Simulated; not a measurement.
Gas-phase electronic energies from the program, PBE0-D4/def2-TZVP geometries. CCSD(T)/CBS adds triple-zeta CCSD(T) − MP2 to the extrapolated MP2 energy (def2 sets, frozen cores). DFT in def2-TZVPP. B3LYP here is the variant with VWN-RPA as its local correlation; programs differ in this. For Ge outer-core shells are correlated without core-valence functions, which leaves a few kJ/mol of doubt a bond. Scalar relativity is left out up to krypton. Each species was taken in one conformer, which may not be the lowest.

Consider the formal exchange of groups at a C–C bond: `C[C]1=[CH][GeH2]1` + `CC[Si]N` → `CC(C)[Si]N` + `[CH]1=[CH][GeH2]1`.

```tsv
level	ΔE (kJ/mol)	difference from CCSD(T)/CBS
PBE-D4	31.2	6.2
r2SCAN-D4	30.7	5.7
PBE0-D4	30.4	5.4
B3LYP-D4	30.0	5.0
ωB97X-V	26.7	1.7
ωB97M-V	25.8	0.8
B2PLYP	30.6	5.6
PBE	33.6	8.6
HF/def2-TZVPP	31.4	6.4
MP2/def2-TZVPP	26.7	1.7
SCS-MP2/def2-TZVPP	26.4	1.4
CCSD/def2-TZVPP	25.4	0.4
CCSD(T)/def2-TZVPP	24.6	-0.4
HF/def2-QZVPP	31.4	6.4
SCS-MP2/def2-QZVPP	26.7	1.7
HF/CBS(def2)	31.4	6.4
CCSD(T)/CBS	25.0	0
```

Largest T1 diagnostic among the species: 0.013.

In def2-TZVPP, CCSD(T) changes the Hartree–Fock value by −6.8 kJ/mol (the triples alone add −0.7 kJ/mol) and MP2 changes it by −4.7 kJ/mol. The D4 term adds −3.7 kJ/mol with B3LYP and −2.0 kJ/mol with PBE0; it sums over pairs of atoms, weighted by their polarisabilities, and B3LYP, whose exchange is more repulsive, gets the larger term.

CCSD(T)/CBS has its own doubt, a few kJ/mol and more with outer-core shells, so smaller differences from it don't rank the levels.

Wall times of runs on species here (7 to 14 atoms): PBE-D4/def2-TZVPP single point (4 runs), 1.6 to 3.9 s each; B3LYP-D4/def2-TZVPP single point (4 runs), 2.8 to 6.5 s each; MP2/def2-QZVPP single point (4 runs), 15 to 43 s each; PBE0-D4/def2-TZVP vibrational analysis (3 runs), 72 s to 4.2 min each. They ran on 2 to 4 threads of various AMD EPYC, Arm Neoverse and Intel Xeon processors (where recorded). Some hosts were shared with other jobs. The program was a development build.
